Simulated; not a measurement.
Se5+, 29 electrons, occupied as [Ar] 3d10 4s1 (the NIST ground configuration). All-electron calculation, Dirac Kohn-Sham, PBE, spin-unpolarised, spherical densities, point nucleus. Program: a radial shooting solver on a logarithmic mesh with Libxc functionals.

Unscreened Slater integrals over Kohn-Sham orbitals (hartree). Large and small components are both included.

| integral | value |
|---|---|
| F0(4s1/2,4s1/2) | 0.58411 |
| F0(4s1/2,3d5/2) | 0.73503 |
| G2(4s1/2,3d5/2) | 0.073164 |
| F0(4s1/2,3d3/2) | 0.73563 |
| G2(4s1/2,3d3/2) | 0.072391 |
| F0(4s1/2,3p3/2) | 0.73943 |
| G1(4s1/2,3p3/2) | 0.057374 |
| F0(3d5/2,3d5/2) | 1.4780 |
| F2(3d5/2,3d5/2) | 0.70481 |
| F4(3d5/2,3d5/2) | 0.44276 |
| F0(3d5/2,3d3/2) | 1.4827 |
| F2(3d5/2,3d3/2) | 0.70682 |
| G2(3d5/2,3d3/2) | 0.70549 |
| G4(3d5/2,3d3/2) | 0.44319 |
| F0(3d5/2,3p3/2) | 1.4955 |
| F2(3d5/2,3p3/2) | 0.71707 |
| G1(3d5/2,3p3/2) | 0.86893 |
| G3(3d5/2,3p3/2) | 0.53754 |
| F0(3d3/2,3d3/2) | 1.4875 |
| F2(3d3/2,3d3/2) | 0.70887 |
| F0(3d3/2,3p3/2) | 1.5002 |
| F2(3d3/2,3p3/2) | 0.71857 |
| G1(3d3/2,3p3/2) | 0.86934 |
| G3(3d3/2,3p3/2) | 0.53790 |
| F0(3p3/2,3p3/2) | 1.5276 |
| F2(3p3/2,3p3/2) | 0.76557 |

The run behind this took 0.1 s (wall time) on one thread (processor not recorded).
